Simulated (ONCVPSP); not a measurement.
## LDA (Perdew-Wang 92) ONCV dataset for niobium (Nb), scalar-relativistic all-electron reference.

ONCVPSP 4.0.1 input, shortened (lines: element, Z, core and valence counts, functional; n l f; lmax; l rc ep ncon nbas qcut; lloc lpopt rc5 dvloc0; l nproj debl; icmod fcfact rcfact), LDA (Perdew-Wang 92), scalar-relativistic:

```
  Nb 41.00    6    5  -001012      upf
    1    0    2.00
    2    0    2.00
    2    1    6.00
    3    0    2.00
    3    1    6.00
    3    2   10.00
    4    0    2.00
    4    1    6.00
    4    2    4.00
    5    0    0.50
    5    1    0.50
    2
    0    1.90    0.00    4    9    7.40
    1    1.80    0.00    5    9    7.20
    2    1.70    0.00    5    8    6.70
    4    3    1.15    1.00
    0    2    1.50
    1    2    3.50
    2    2    1.00
    4    0.75    0.00
```

All-electron outer shells of the reference configuration (LDA (PZ), scalar-relativistic, ld1.x):

```tsv
shell	level (eV)	outermost node (bohr)	outermost maximum (bohr)
3p	-347.11	0.17	0.39
3d	-197.23	–	0.33
4s	-59.10	0.53	1.02
4p	-35.25	0.54	1.12
5s	-4.64	1.40	3.04
4d	-3.80	0.55	1.51
5p	-1.59	1.62	4.15
```

Calculated quality:

```json
{"Cutoffs needed": "18 Ha and 23 Ha (the cutoffs (Ha) at which the residual kinetic energy of the hardest occupied pseudo-wave falls to 1 and 0.1 mHa per electron)", "Ghost test": "no bound ghost flagged; no localised positive-energy state flagged", "Configuration tests": "1 of 4 tests not solved or not reliable", "rms error of d²Exc/dni dnj": "2.78 mHa without and 0.11 mHa with the model core"}
```

Generation and tests took about 6.9 s on one core of a shared server CPU.
